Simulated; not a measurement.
Reactions of C$_{2}$H$_{4}$BFSi (`FC1=CB1[SiH3]`).

Calculated with an electronic-structure code (gas phase, PBE0-D4/def2-TZVP geometries, no zero-point term in ΔE). CCSD(T)/CBS is the MP2 limit (def2-TZVPP, def2-QZVPP) plus CCSD(T) − MP2 in def2-TZVPP, frozen cores. This one scheme is used for every species. DFT in def2-TZVPP. For Ge outer-core shells are correlated without core-valence functions, which leaves a few kJ/mol of doubt a bond. Scalar relativity is left out up to krypton. One conformer a species, not always the lowest.

```json
{"reaction": "`FC1=CB1[SiH3]` + `OCF` → `FCO[SiH3]` + `FC1=CB1`", "PBE0-D4 (kcal/mol)": "-16.3", "CCSD(T)/CBS(def2) (kcal/mol)": "-19.6"}
{"reaction": "`FC1=CB1[SiH3]` + `[OH][GeH2][OH]` → `[OH][GeH2][O][SiH3]` + `FC1=CB1`", "PBE0-D4 (kcal/mol)": "-22.0", "CCSD(T)/CBS(def2) (kcal/mol)": "-25.3"}
{"reaction": "`FC1=CB1[SiH3]` + `F[C]1=[CH][GeH2]1` → `F[C]1=[CH][GeH]1[SiH3]` + `FC1=CB1`", "PBE0-D4 (kcal/mol)": "-6.1", "CCSD(T)/CBS(def2) (kcal/mol)": "-6.2"}
{"reaction": "`FC1=CB1[SiH3]` + `CC(=N)Cl` → `C/C(Cl)=N\\[SiH3]` + `FC1=CB1`", "PBE0-D4 (kcal/mol)": "-6.1", "CCSD(T)/CBS(def2) (kcal/mol)": "-7.6"}
{"reaction": "`FC1=CB1[SiH3]` + `[OH][Al]([F])[F]` → `[F][Al]([F])[O][SiH3]` + `FC1=CB1`", "PBE0-D4 (kcal/mol)": "-22.5", "CCSD(T)/CBS(def2) (kcal/mol)": "-25.8"}
{"reaction": "`FC1=CB1[SiH3]` + `[OH][Al]([OH])[O][SiH3]` → `[OH][Al]([O][SiH3])[O][SiH3]` + `FC1=CB1`", "PBE0-D4 (kcal/mol)": "-22.9", "CCSD(T)/CBS(def2) (kcal/mol)": "-25.9"}
```

Largest T1 diagnostic: 0.014, for `F[C]1=[CH][GeH]1[SiH3]`.

Wall times of runs on species here (5 to 13 atoms): PBE0-D4/def2-TZVPP single point (14 runs), 0.7 to 4.8 s each; PBE0-D4/def2-TZVP vibrational analysis (11 runs), 20 s to 2.9 min each. They ran on 2 to 8 threads of various AMD EPYC, Arm Neoverse and Intel Xeon processors (where recorded). Some hosts were shared, and the program was a development build.
